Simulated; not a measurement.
`C[CH2][Al]([F])[Br]` + `C[NH][AlH2]` → `[F][AlH][Br]` + `CC[N](C)[AlH2]` at 500 K and 1 bar (redistribution).

Isolated molecules relaxed with PBE0-D4/def2-TZVP; ΔE leaves out vibrations. CCSD(T)/CBS adds triple-zeta CCSD(T) − MP2 to the extrapolated MP2 energy (def2 sets, frozen cores). For Br outer-core shells are correlated without core-valence functions, which leaves a few kJ/mol of doubt a bond. Scalar relativity is left out up to krypton. One conformer a species, not always the lowest.

```json
{"species": "`C[CH2][Al]([F])[Br]`", "CCSD(T)/CBS energy (Eh)": "-2994.40172", "H − E (kJ/mol)": "226.7", "S (J/(mol·K))": "438.2"}
{"species": "`C[NH][AlH2]`", "CCSD(T)/CBS energy (Eh)": "-338.38977", "H − E (kJ/mol)": "213.6", "S (J/(mol·K))": "341.5"}
{"species": "`[F][AlH][Br]`", "CCSD(T)/CBS energy (Eh)": "-2915.86674", "H − E (kJ/mol)": "53.8", "S (J/(mol·K))": "327.2"}
{"species": "`CC[N](C)[AlH2]`", "CCSD(T)/CBS energy (Eh)": "-416.90182", "H − E (kJ/mol)": "379.3", "S (J/(mol·K))": "423.3"}
```

H − E and S are ideal-gas, rigid-rotor, harmonic terms from PBE0-D4/def2-TZVP, for one conformer and one mirror image of each species. 1 Eh = 2625.50 kJ/mol, R = 8.31446 J/(mol·K).

Problem. By hand: ΔE, ΔH, ΔS and ΔG.

Solution. ΔE = (-2915.86674) + (-416.90182) − (-2994.40172) − (-338.38977) = 0.02293 Eh = 60.2 kJ/mol. Δ(H − E) = 53.8 + 379.3 − 226.7 − 213.6 = -7.2, so ΔH = 53.0 kJ/mol. ΔS = 327.2 + 423.3 − 438.2 − 341.5 = -29.2 J/(mol·K). ΔG = 53.0 − 500 × (-29.2)/1000 = 67.6 kJ/mol.

Problem. By hand: the equilibrium constant, and the temperature at which ΔG would vanish if ΔH and ΔS stayed fixed.

Solution. log₁₀ K = −ΔG/(RT ln 10) = -7.1. ΔH and −TΔS have one sign here, so there is no such temperature.

ΔH outweighs TΔS. A doubt of 5 kJ/mol in ΔE shifts log₁₀ K by 0.5 here. Other conformers and mirror images would add mixing entropy, several J/(mol·K) or more a flexible species. Modes under 60 cm⁻¹, often nearly free rotors, make the harmonic entropy too high. These are equilibria of isolated gas molecules and say nothing of rates. Largest T1 diagnostic: 0.012 (customary marks: 0.02 for closed shells, 0.045 for open ones).

Wall times of runs on species here (4 to 15 atoms): PBE0-D4/def2-TZVP relaxation (4 runs), 4.5 to 40 s each; PBE0-D4/def2-TZVP vibrational analysis (4 runs), 14 s to 3 min each. They ran on 2 to 4 threads of Arm Neoverse V2 (where recorded). Some hosts were shared, and the program was a development build.
